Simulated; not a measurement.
All-electron atom: I III in [Kr] 4d9 5s2 5p4 (not the ground configuration). All-electron calculation, non-relativistic Kohn-Sham, r2SCAN, spin-polarised, spherical densities, point nucleus; open shells are filled with parallel spins first (spin-orbit coupling, left out, can overturn this in heavy ions); meta-GGA in the generalised Kohn-Sham scheme; relativity is left out, which matters for an element this heavy. Program: a radial shooting solver on a logarithmic mesh with Libxc functionals.

Local quantities along the radius. ELF = 1/(1 + alpha^2) is the electron localisation function; alpha = (tau - tau_W)/tau_unif compares the Pauli kinetic energy density with that of the uniform gas (summed over spins); -r V(r) is the screened charge that the Kohn-Sham potential of spin up presents (atomic units).

r (bohr)	ELF	alpha	-r V(r)
0.002658	0.999	0.02524	52.35
0.003574	0.999	0.02877	52.11
0.004805	0.999	0.03433	51.79
0.00646	0.998	0.04356	51.37
0.008686	0.996	0.06001	50.80
0.01168	0.992	0.09216	50.06
0.0157	0.974	0.1623	49.11
0.02111	0.900	0.3326	47.90
0.02838	0.643	0.7456	46.28
0.03816	0.347	1.371	44.27
0.0513	0.374	1.294	41.96
0.06897	0.641	0.7490	39.31
0.09273	0.740	0.5929	36.06
0.1247	0.521	0.9580	32.31
0.1676	0.335	1.409	28.20
0.2254	0.623	0.7782	24.29
0.303	0.758	0.5649	20.15
0.4073	0.361	1.331	16.01
0.5477	0.293	1.553	12.64
0.7363	0.763	0.5568	9.724
0.99	0.625	0.7748	7.058
1.331	0.241	1.774	5.119
1.789	0.560	0.8860	4.095
2.406	0.811	0.4823	3.424
3.235	0.580	0.8510	2.889
4.349	0.078	3.442	1.928
5.847	0.001	29.78	2.091

On this mesh the ELF has minima near r = 0.044, 0.17, 0.47, 1.3 bohr, which separate the shells, and maxima near 0.093 (0.74), 0.30 (0.76), 0.74 (0.76), 2.4 (0.81).

Self-consistent cycle (total energy in hartree, residual of the potential): 1: -6915.988563, 4e+00; 2: -6917.168042, 2e+00; 3: -6917.568031, 7e-01; 4: -6917.572569, 3e-02; 5: -6917.572782, 8e-03; 6: -6917.572788, 3e-04; 7: -6917.572788, 9e-05; 8: -6917.572788, 2e-05; 9: -6917.572788, 3e-06.

Time and hardware: the calculation behind this took 0.26 s (wall time) on one thread (processor not recorded).
